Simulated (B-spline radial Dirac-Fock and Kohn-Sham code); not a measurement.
**Atomic SCF run for Rn⁵⁺**

ΔSCF core binding energies without Breit or QED terms, calculated with a radial atomic solver.

Input (task.json):

```json
{"items": [{"Z": 86, "q": 5, "cfg": [[1, 0, 2], [2, 0, 2], [2, 1, 6], [3, 0, 2], [3, 1, 6], [3, 2, 10], [4, 0, 2], [4, 1, 6], [4, 2, 10], [4, 3, 14], [5, 0, 2], [5, 1, 6], [5, 2, 10], [6, 0, 2], [6, 1, 1]], "A": 222, "rrms": 5.6915, "do": "settings", "holes": ["K", "L3", "M5"],
  "settings": [{"rel": "dirac", "method": "hf", "nuc": "fermi", "radius_factor": 1.0, "rmax": 45.0, "h": 0.3, "order": 9, "points": 10, "c_factor": 1.0, "maxit": 60, "damp": 0.5, "ndamp": 3, "tol": 1e-08}]}]}
```

Command: `python xray2_run.py task.json out`

Ground-state iterations:

```
iter   energy (Ha)        error
   1   -23590.66438138  2.60e+00
   2   -23595.83100682  2.70e-01
   3   -23596.35464151  8.44e-02
   4   -23596.40050052  3.17e-02
   5   -23596.40797442  6.82e-03
   6   -23596.40843241  1.43e-03
   7   -23596.40845215  4.41e-04
   8   -23596.40845431  6.57e-05
   9   -23596.40845434  2.22e-06
  10   -23596.40845434  2.63e-07
```

The ground state converged in 10 iterations, with total energy -23596.40845 Ha, virial ratio 1.84454 and highest orbital energy -58.79 eV. ΔSCF binding energies: K (1s) 99041.0 eV, L3 (2p3/2) 14724.2 eV, M5 (3d5/2) 2957.3 eV.
